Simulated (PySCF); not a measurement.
B3LYP has the VWN-RPA correlation part, as in Gaussian. 

Method: B3LYP-D3(BJ)/def2-TZVP in PySCF 2.14.0.

```python
import json, numpy as np
from pyscf import gto, dft
from fastk import lowrank_exchange
atoms = """
F     -0.658975     0.474908     1.215293
C     -0.425181    -0.049003     0.001442
F     -1.343896    -0.996494    -0.227231
F     -0.612940     0.937238    -0.889964
S      1.217108    -0.811540    -0.129703
H      1.858023     0.335289     0.151545
"""
def scf(charge, spin, dm0=None):
    mol = gto.M(atom=atoms, basis='def2-tzvp', ecp={}, charge=charge, spin=spin, verbose=4, max_memory=3780)
    mf = dft.KS(mol, xc='b3lyp').density_fit(auxbasis="def2-universal-jkfit")
    mf.disp = 'd3bj'
    mf.grids.level = 3
    mf.conv_tol = 1e-8
    mf.max_cycle = 60
    mf.kernel(dm0)
    if not mf.converged:
        mf = mf.newton().run(mf.mo_coeff, mf.mo_occ).undo_soscf()
    return mf
mf = scf(0, 0)
lowrank_exchange(mf)  # same exchange matrices as the stock routine, built faster for response steps
e, occ = np.ravel(mf.mo_energy), np.ravel(mf.mo_occ)
ev = 27.211386245988
occupied, empty = np.sort(e[occ > 0]) * ev, np.sort(e[occ == 0]) * ev
print("highest occupied levels (eV):", np.round(occupied[-6:], 3))
print("lowest empty levels (eV):", np.round(empty[:6], 3))
res = dict(converged=bool(mf.converged), energy=mf.e_tot, dispersion=float(mf.get_dispersion()) if mf.do_disp() else 0.0, nlc=bool(mf.do_nlc()), nao=mf.mol.nao, cycles=mf.cycles,
           occupied=occupied[-8:].tolist(), empty=empty[:8].tolist(), dipole=mf.dip_moment().tolist(), s2=float(mf.spin_square()[0]),
           mulliken=mf.mulliken_pop(verbose=3)[1].tolist(), meta_lowdin=mf.mulliken_meta(verbose=3)[1].tolist())
mf.grids = dft.gen_grid.Grids(mf.mol).set(level=1).build()  # coarser grid for the response steps
for singlet, n in ((True, 6), (False, 3)):
    td = mf.TDA(); td.singlet = singlet; td.nstates = n; td.conv_tol = 1e-4; td.kernel(); td.analyze(verbose=3)
    res["singlets" if singlet else "triplets"] = dict(e=(td.e * ev).tolist(), converged=np.ravel(td.converged).tolist(), f=td.oscillator_strength().tolist() if singlet else None)
dm = mf.make_rdm1()
res["vertical"] = []
for charge, spin in [(1, 1)]:
    ion = scf(charge, spin, np.array([dm / 2, dm / 2]) if dm.ndim == 2 else dm.sum(0))
    res["vertical"].append(dict(charge=charge, spin=spin, energy=ion.e_tot, converged=bool(ion.converged), s2=float(ion.spin_square()[0]), homo=float(np.ravel(ion.mo_energy)[np.ravel(ion.mo_occ) > 0].max() * ev)))
json.dump(res, open("result.json", "w"))
```

Output (fastk is a local helper that only speeds up exchange builds; the second block of atomic charges is the meta-Löwdin one):

```
nuclear repulsion = 251.08296026892
number of shells = 61
number of NR pGTOs = 255
number of NR cGTOs = 167
basis = def2-tzvp
ecp = {}

******** <class 'pyscf.df.df_jk.DFRKS'> ********
method = DFRKS
initial guess = minao
damping factor = 0
level_shift factor = 0
DIIS = <class 'pyscf.scf.diis.CDIIS'>
diis_start_cycle = 1
diis_space = 8
diis_damp = 0
SCF conv_tol = 1e-08
SCF conv_tol_grad = None
SCF max_cycles = 60
direct_scf = False
XC library pyscf.dft.libxc version 7.1.2
    S. Lehtola, C. Steigemann, M. J. T. Oliveira, and M. A. L. Marques,  SoftwareX 7, 1–5 (2018)
XC functionals = b3lyp
    P. J. Stephens, F. J. Devlin, C. F. Chabalowski, and M. J. Frisch,  J. Phys. Chem. 98, 11623 (1994)
radial grids:
    Treutler-Ahlrichs [JCP 102, 346 (1995); DOI:10.1063/1.469408] (M4) radial grids

becke partition: Becke, JCP 88, 2547 (1988); DOI:10.1063/1.454033
grids dens level: 3
symmetrized grids: False
small_rho_cutoff = 0
Initial guess from minao.
tot grids = 85592
******** <class 'pyscf.df.df.DF'> ********
auxbasis = def2-universal-jkfit
Calc dispersion correction with DFTD3.
Parameters: xc=b3lyp, version=d3bj, atm=False
init E= -737.235570018516
  HOMO = -0.291798536971683  LUMO = -0.0306843669264471  gap/eV = 7.10528
cycle= 1 E= -736.461301871655  delta_E= 0.774  |g|= 0.96  |ddm|= 2.02
  HOMO = -0.292434549465227  LUMO = -0.0645607565088725  gap/eV = 6.20076
cycle= 2 E= -736.194002119306  delta_E= 0.267  |g|= 1.66  |ddm|= 1.05
  HOMO = -0.287422100980557  LUMO = -0.0254122345116566  gap/eV = 7.12965
cycle= 3 E= -736.611843081097  delta_E= -0.418  |g|= 0.048  |ddm|= 0.659
  HOMO = -0.29735953873427  LUMO = -0.0295238240269951  gap/eV = 7.28818
cycle= 4 E= -736.612152638044  delta_E= -0.00031  |g|= 0.0345  |ddm|= 0.0697
  HOMO = -0.29382142618141  LUMO = -0.0270224985092299  gap/eV = 7.25997
cycle= 5 E= -736.612453139368  delta_E= -0.000301  |g|= 0.00439  |ddm|= 0.029
  HOMO = -0.293546743525546  LUMO = -0.0268844681867517  gap/eV = 7.25625
cycle= 6 E= -736.612455221206  delta_E= -2.08e-06  |g|= 0.00212  |ddm|= 0.00301
  HOMO = -0.293679558338219  LUMO = -0.0269530868947339  gap/eV = 7.25800
cycle= 7 E= -736.61245588768  delta_E= -6.66e-07  |g|= 0.000439  |ddm|= 0.00127
  HOMO = -0.293685563560636  LUMO = -0.0269552347060515  gap/eV = 7.25810
cycle= 8 E= -736.612455915435  delta_E= -2.78e-08  |g|= 0.000165  |ddm|= 0.000285
  HOMO = -0.293677207546459  LUMO = -0.0269533123939089  gap/eV = 7.25793
cycle= 9 E= -736.612455920589  delta_E= -5.15e-09  |g|= 4.21e-05  |ddm|= 0.000119
  HOMO = -0.293684329532105  LUMO = -0.0269573139015274  gap/eV = 7.25801
Extra cycle  E= -736.61245592034  delta_E= 2.49e-10  |g|= 5.59e-05  |ddm|= 6.82e-05
converged SCF energy = -736.61245592034
highest occupied levels (eV): [-12.659 -12.4   -11.8   -11.675 -10.404  -7.992]
lowest empty levels (eV): [-0.734  0.479  2.429  2.779  3.305  4.709]
Calc dispersion correction with DFTD3.
Parameters: xc=b3lyp, version=d3bj, atm=False
Dipole moment(X, Y, Z, Debye):  1.50455,  0.26676,  0.10206
 ** Mulliken atomic charges  **
charge of    0F =     -0.16121
charge of    1C =      0.45924
charge of    2F =     -0.16262
charge of    3F =     -0.16100
charge of    4S =     -0.12346
charge of    5H =      0.14905
 ** Mulliken atomic charges  **
charge of    0F =     -0.26575
charge of    1C =      0.70648
charge of    2F =     -0.26162
charge of    3F =     -0.26575
charge of    4S =     -0.02069
charge of    5H =      0.10734
tot grids = 29872

******** <class 'pyscf.tdscf.rks.TDA'> for <class 'pyscf.df.df_jk.DFRKS'> ********
nstates = 6 singlet
deg_eia_thresh = 1.000e-03
wfnsym = None
conv_tol = 0.0001
eigh lindep = 1e-12
eigh level_shift = 0
eigh max_cycle = 100

Excitation energies (eV)
[5.69719405 7.37034496 8.74801504 8.99373512 9.62788275 9.92267285]

** Singlet excitation energies and oscillator strengths **
Excited State   1:      5.69719 eV    217.62 nm  f=0.0004
Excited State   2:      7.37034 eV    168.22 nm  f=0.0101
Excited State   3:      8.74802 eV    141.73 nm  f=0.0288
Excited State   4:      8.99374 eV    137.86 nm  f=0.0061
Excited State   5:      9.62788 eV    128.78 nm  f=0.0145
Excited State   6:      9.92267 eV    124.95 nm  f=0.0003

******** <class 'pyscf.tdscf.rks.TDA'> for <class 'pyscf.df.df_jk.DFRKS'> ********
nstates = 3 triplet
deg_eia_thresh = 1.000e-03
wfnsym = None
conv_tol = 0.0001
eigh lindep = 1e-12
eigh level_shift = 0
eigh max_cycle = 100

Excitation energies (eV)
[5.06861151 6.4450588  7.18313278]

** Triplet excitation energies and oscillator strengths **
Excited State   1:      5.06861 eV    244.61 nm  f=0.0000
Excited State   2:      6.44506 eV    192.37 nm  f=0.0000
Excited State   3:      7.18313 eV    172.60 nm  f=0.0000

nuclear repulsion = 251.08296026892
number of shells = 61
number of NR pGTOs = 255
number of NR cGTOs = 167
basis = def2-tzvp
ecp = {}

******** <class 'pyscf.df.df_jk.DFUKS'> ********
method = DFUKS
initial guess = minao
damping factor = 0
level_shift factor = 0
DIIS = <class 'pyscf.scf.diis.CDIIS'>
diis_start_cycle = 1
diis_space = 8
diis_damp = 0
SCF conv_tol = 1e-08
SCF conv_tol_grad = None
SCF max_cycles = 60
direct_scf = False
number electrons alpha = 25  beta = 24
XC library pyscf.dft.libxc version 7.1.2
    S. Lehtola, C. Steigemann, M. J. T. Oliveira, and M. A. L. Marques,  SoftwareX 7, 1–5 (2018)
XC functionals = b3lyp
    P. J. Stephens, F. J. Devlin, C. F. Chabalowski, and M. J. Frisch,  J. Phys. Chem. 98, 11623 (1994)
radial grids:
    Treutler-Ahlrichs [JCP 102, 346 (1995); DOI:10.1063/1.469408] (M4) radial grids

becke partition: Becke, JCP 88, 2547 (1988); DOI:10.1063/1.454033
grids dens level: 3
symmetrized grids: False
small_rho_cutoff = 0
tot grids = 85592
******** <class 'pyscf.df.df.DF'> ********
auxbasis = def2-universal-jkfit
Calc dispersion correction with DFTD3.
Parameters: xc=b3lyp, version=d3bj, atm=False
init E= -736.61245592034
  alpha nocc = 25  HOMO = -0.293675702878879  LUMO = -0.0269524825743775
  beta  nocc = 24  HOMO = -0.382322758160841  LUMO = -0.293675702878858

WARN: HOMO -0.293675702878879 >= LUMO -0.293675702878858

cycle= 1 E= -736.162932500055  delta_E= 0.45  |g|= 0.267  |ddm|= 0.555
  alpha nocc = 25  HOMO = -0.642659588117616  LUMO = -0.36970804235424
  beta  nocc = 24  HOMO = -0.641522349469461  LUMO = -0.602168714166772
  HOMO = -0.641522349469  LUMO = -0.602168714167  gap/eV = 1.07087
cycle= 2 E= -736.156102344144  delta_E= 0.00683  |g|= 0.336  |ddm|= 0.625
  alpha nocc = 25  HOMO = -0.653859583116757  LUMO = -0.309991550742545
  beta  nocc = 24  HOMO = -0.664140442673431  LUMO = -0.524739966327253
  HOMO = -0.653859583117  LUMO = -0.524739966327  gap/eV = 3.51352
cycle= 3 E= -736.208933461881  delta_E= -0.0528  |g|= 0.111  |ddm|= 0.31
  alpha nocc = 25  HOMO = -0.64271229011431  LUMO = -0.302581046797314
  beta  nocc = 24  HOMO = -0.648000365324949  LUMO = -0.51123491995024
  HOMO = -0.642712290114  LUMO = -0.51123491995  gap/eV = 3.57768
cycle= 4 E= -736.212211602682  delta_E= -0.00328  |g|= 0.0201  |ddm|= 0.0524
  alpha nocc = 25  HOMO = -0.642082072118711  LUMO = -0.29974334020428
  beta  nocc = 24  HOMO = -0.645892627515691  LUMO = -0.50563029478203
  HOMO = -0.642082072119  LUMO = -0.505630294782  gap/eV = 3.71304
cycle= 5 E= -736.212319119264  delta_E= -0.000108  |g|= 0.0147  |ddm|= 0.0185
  alpha nocc = 25  HOMO = -0.642613926315653  LUMO = -0.300255637873192
  beta  nocc = 24  HOMO = -0.646527959172879  LUMO = -0.504690803921804
  HOMO = -0.642613926316  LUMO = -0.504690803922  gap/eV = 3.75308
cycle= 6 E= -736.2123939978  delta_E= -7.49e-05  |g|= 0.00338  |ddm|= 0.00864
  alpha nocc = 25  HOMO = -0.643177895137772  LUMO = -0.300746913958726
  beta  nocc = 24  HOMO = -0.646828333280824  LUMO = -0.5047894848569
  HOMO = -0.643177895138  LUMO = -0.504789484857  gap/eV = 3.76574
cycle= 7 E= -736.212399464303  delta_E= -5.47e-06  |g|= 0.00183  |ddm|= 0.00329
  alpha nocc = 25  HOMO = -0.643280629627729  LUMO = -0.300808840550559
  beta  nocc = 24  HOMO = -0.646839062827928  LUMO = -0.504827946098828
  HOMO = -0.643280629628  LUMO = -0.504827946099  gap/eV = 3.76749
cycle= 8 E= -736.212400771526  delta_E= -1.31e-06  |g|= 0.000539  |ddm|= 0.00131
  alpha nocc = 25  HOMO = -0.643308186612863  LUMO = -0.300846541148836
  beta  nocc = 24  HOMO = -0.646902631124824  LUMO = -0.504807573294272
  HOMO = -0.643308186613  LUMO = -0.504807573294  gap/eV = 3.76879
cycle= 9 E= -736.212400929697  delta_E= -1.58e-07  |g|= 0.000182  |ddm|= 0.000557
  alpha nocc = 25  HOMO = -0.64329780689539  LUMO = -0.300840177125963
  beta  nocc = 24  HOMO = -0.646893438787602  LUMO = -0.504798848398941
  HOMO = -0.643297806895  LUMO = -0.504798848399  gap/eV = 3.76875
cycle= 10 E= -736.21240095077  delta_E= -2.11e-08  |g|= 4.33e-05  |ddm|= 0.000181
  alpha nocc = 25  HOMO = -0.643300537334744  LUMO = -0.300845476968576
  beta  nocc = 24  HOMO = -0.646900324817663  LUMO = -0.504809197353374
  HOMO = -0.643300537335  LUMO = -0.504809197353  gap/eV = 3.76854
cycle= 11 E= -736.212400952563  delta_E= -1.79e-09  |g|= 1.56e-05  |ddm|= 7.29e-05
  alpha nocc = 25  HOMO = -0.643298738640123  LUMO = -0.300842872075322
  beta  nocc = 24  HOMO = -0.646900379506984  LUMO = -0.504806623031932
  HOMO = -0.64329873864  LUMO = -0.504806623032  gap/eV = 3.76856
Extra cycle  E= -736.21240095256  delta_E= 3.41e-12  |g|= 2.05e-05  |ddm|= 2.36e-05
converged SCF energy = -736.21240095256  <S^2> = 0.75476908  2S+1 = 2.0047634
```

Cost: around 110 core-seconds (rough).
